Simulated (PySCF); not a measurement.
**C3H13NSiTi: core ionisation energies**

Compound: (Me)3Ti-NH-SiH3, C3H13NSiTi (singlet state).
Geometry (PBE0-D3(BJ)/def2-SVP, Å), atoms numbered from 1 in this order:
```xyz
19
C3H13NSiTi angstrom
Ti     0.0443    0.2730    0.4005
C      2.0540   -0.0384    0.0599
C     -0.6555   -1.4190    1.3494
C     -0.1767    1.8658    1.6881
N     -0.8654    0.5230   -1.2204
Si    -0.8513   -0.6256   -2.5316
H      2.2304   -1.0482   -0.3479
H      2.5796    0.0528    1.0276
H      2.4602    0.7089   -0.6423
H     -0.5660   -2.3152    0.7132
H     -1.7150   -1.2812    1.6267
H     -0.0604   -1.5702    2.2678
H      0.2732    1.6062    2.6623
H      0.3363    2.7565    1.2845
H     -1.2440    2.1015    1.8430
H     -1.4178    1.3696   -1.3630
H     -0.2607   -0.0593   -3.7858
H     -0.0077   -1.7747   -2.0830
H     -2.2204   -1.1323   -2.8645
```

Computed with delta-SCF UKS SCAN, pcX-2 on the ionised atom (unc-x2c-TZVPall on a metal), pcseg-1 elsewhere, spin-free X2C in PySCF. Vertical ΔSCF values, vacuum level as zero.

Q: List the computed XPS lines with their assignment.

A: 
```json
{"atom(s)": "Si6", "environment": "silicon bonded to N and 3 H", "level": "Si 1s", "binding energy (eV)": "1846.77", "2p1/2 (eV)": "–", "count": "1"}
{"atom(s)": "Ti1", "environment": "titanium bonded to 3 C and N", "level": "Ti 2p3/2", "binding energy (eV)": "461.43", "2p1/2 (eV)": "467.15", "count": "1"}
{"atom(s)": "N5", "environment": "nitrogen bonded to Si, Ti and H", "level": "N 1s", "binding energy (eV)": "403.56", "2p1/2 (eV)": "–", "count": "1"}
{"atom(s)": "C2/C3/C4", "environment": "carbon bonded to Ti and 3 H", "level": "C 1s", "binding energy (eV)": "289.02", "2p1/2 (eV)": "–", "count": "3"}
{"atom(s)": "Si6", "environment": "silicon bonded to N and 3 H", "level": "Si 2p3/2", "binding energy (eV)": "106.88", "2p1/2 (eV)": "107.51", "count": "1"}
```

Q: Express the binding energy of Si 1s of Si6 in atomic units and per mole.

A: 1846.77 eV = 67.8675 Eh = 178186 kJ/mol.

One atom of each set of topologically equivalent atoms was ionised and stands for the set; in this conformer not all members are related by symmetry, and their own values weren't computed. Spin contamination (⟨S²⟩ against 0.75 for a pure doublet) is marked for Ti 2p3/2 of Ti1 (0.94), which makes this value less certain. Spin–orbit and ligand-field terms were added within each 2p shell after the spin-free SCF. 2p1/2 minus 2p3/2 (ligand field included): Ti 5.72 eV, Si 0.62 eV. Satellites of the metal's 2p lines aren't described. Isolated species at its PBE0-D3(BJ)/def2-SVP geometry, gas phase. Metal 2p energies of this one-determinant scheme are less reliable than its 1s energies.

Time and hardware: the PySCF run behind this (19 atoms in its input) needed 4.3 min (wall time) on one thread of Intel Xeon at 2.5 GHz, with a peak memory of 0.95 GiB. The host was shared, so the time is rough.
